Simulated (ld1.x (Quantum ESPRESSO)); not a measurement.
astatine: variants of one TM potential

Base potential:

astatine (At), norm-conserving Troullier–Martins (Kleinman–Bylander form), made with ld1.x (Quantum ESPRESSO) 7.5 (PBEsol, scalar-relativistic). Core [Xe] 4f14 5d10, reference 6s2 6p5. Waves: 6s (bound): rc 1.45 bohr; 6p (bound): rc 2.00 bohr; 6d channel at 0.3 Ry: rc 2.00 bohr. Local part: the d channel. Core correction: a·sin(br)/r model core inside 0.90 bohr.

All-electron outer shells of the reference configuration (PBEsol, scalar-relativistic, ld1.x):

```csv
shell,level (eV),outermost node (bohr),outermost maximum (bohr)
5p,-116.78,0.46,0.81
5d,-39.60,0.49,0.97
6s,-19.43,0.93,1.70
6p,-6.69,1.07,2.16
```

Cutoffs, loose and tight: the cutoffs (Ry, on a coarse ladder) from which the occupation-weighted sum of valence levels, in a spherical-Bessel basis at the reference potential, stays within 10 and 1 mRy of its value at 400 Ry. They do not see the model core or the augmentation charge, which bear on the density cutoff. Test errors are all-electron minus pseudo excitation energies from the reference, over the configurations 6s2 6p4; 6s2 6p3; 6s2 6p2; 6s1 6p5; 6s2 6p1; 6s1 6p6; 6s2 6p5.3. A dash means not determined; rows that change the core or the reference have their own tests.

A true bound ghost makes a file unfit for plane-wave use even where its test errors are small: the radial tests pick states by their node count and pass the ghost by.

```csv
change,outcome,"cutoff, loose","cutoff, tight",bound ghosts,largest test error (meV)
base,generated,60 Ry,120 Ry,"s, p",-312
core correction a·sin(br)/r model core inside 0.64 bohr,generated,60 Ry,120 Ry,"s, p",-312
core correction a·sin(br)/r model core inside 0.80 bohr,generated,60 Ry,120 Ry,"s, p",-312
core correction a·sin(br)/r model core inside 1.12 bohr,generated,60 Ry,120 Ry,"s, p",-312
core correction a·sin(br)/r model core inside 1.24 bohr,generated,60 Ry,120 Ry,"s, p",-312
core correction a·sin(br)/r model core inside 1.42 bohr,generated,60 Ry,120 Ry,"s, p",-313
core correction a·sin(br)/r model core inside 1.54 bohr,generated,60 Ry,120 Ry,"s, p",-317
core correction a·sin(br)/r model core inside 1.74 bohr,generated,60 Ry,120 Ry,"s, p",-335
```

What comes out with this change to the base: core correction none?

outcome: generated; cutoff, loose: 60 Ry; cutoff, tight: 120 Ry; bound ghosts: s, p; largest test error (meV): -130.

Run times: 9 timed runs behind this took 1.6 to 4.3 s of wall time each (median 1.6 s), on one thread (processor not recorded).
